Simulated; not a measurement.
Reaction (ligand exchange at a B–S bond): `BSBS` + `[SiH3]C[AsH2]` → `B[AsH]C[SiH3]` + `SBS`

Program: an electronic-structure code. Geometries: PBE0-D4/def2-TZVP. ΔE: electronic, gas phase. CCSD(T)/CBS adds triple-zeta CCSD(T) − MP2 to the extrapolated MP2 energy (def2 sets, frozen cores). DFT in def2-TZVPP. B3LYP here is the variant with VWN-RPA as its local correlation; programs differ in this. For As outer-core shells are correlated without core-valence functions, which leaves a few kJ/mol of doubt a bond. Scalar relativity is left out up to krypton. One conformer a species, not always the lowest.

```
         level  ΔE (kJ/mol)
      B3LYP-D4         55.1
MP2/def2-QZVPP         54.2
  HF/CBS(def2)         60.2
 MP2/CBS(def2)         53.8
```

Q: What does CCSD(T)/CBS give? (An estimate is asked.)

A: the program gave: +52.4 kJ/mol. The listed levels differ from it by 2.7, 1.8, 7.8, 1.4 kJ/mol.

Largest T1 diagnostic among the species: 0.015.

In def2-TZVPP, CCSD(T) changes the Hartree–Fock value by −6.7 kJ/mol (the triples alone add −0.1 kJ/mol) and MP2 changes it by −5.3 kJ/mol.

CCSD(T)/CBS has its own doubt, a few kJ/mol and more with outer-core shells, so smaller differences from it don't rank the levels.

Wall times of runs on species here (6 to 12 atoms): PBE0-D4/def2-TZVPP single point (4 runs), 2.2 to 5.5 s each; CCSD(T)/def2-TZVPP single point (4 runs), 14 s to 2.7 min each. They ran on 2 to 4 threads of various Arm Neoverse and Intel Xeon processors (where recorded). Some hosts were shared with other jobs. The program was a development build.
